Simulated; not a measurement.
All-electron atom: La+ in [Xe] 5d2. Method: non-relativistic Kohn-Sham, r2SCAN, spin-unpolarised, spherical densities, point nucleus; meta-GGA in the generalised Kohn-Sham scheme; relativity is left out, which matters for an element this heavy; computed with a radial shooting solver on a logarithmic mesh with Libxc functionals.

Normalised radial functions P(r) = r R(r), r in bohr:

```
   r/bohr * 3d, o 5p (the largest magnitude, 2.01, reaches the edge; | marks zero, & curves that meet)
 0.001841                             &
 0.002476                             &
 0.003329                             &
 0.004475                             &
 0.006017                             &
 0.008089                             &
  0.01088                             &
  0.01462                             *o
  0.01966                             *o
  0.02643                             |*o
  0.03554                             | &
   0.0474                             |  o*
  0.06372                             |  o   *
  0.08567                             | o         *
   0.1152                             o                 *
   0.1549                          o  |                       *
   0.2082                         o   |                          *
   0.2799                           o |                       *
   0.3764                             | o              *
    0.506                             |     o *
   0.6803                             |  *o
   0.9146                           o |*
     1.23                    o        *
     1.64                 o           *
    2.205                    o        *
    2.965                        o    *
    3.986                           o *
    5.359                             &
    7.205                             &
    9.687                             &
```

3d: eigenvalue -842.37 eV, 0 radial nodes, <r> = 0.260 bohr, 90 % of the charge inside 0.406 bohr. 5p: eigenvalue -26.379 eV, 3 radial nodes at r = 0.113, 0.333, 0.844 bohr, <r> = 1.84 bohr, 90 % of the charge inside 2.69 bohr.

Timing: the calculation behind this took 0.08 s of wall time on one thread (processor not recorded).
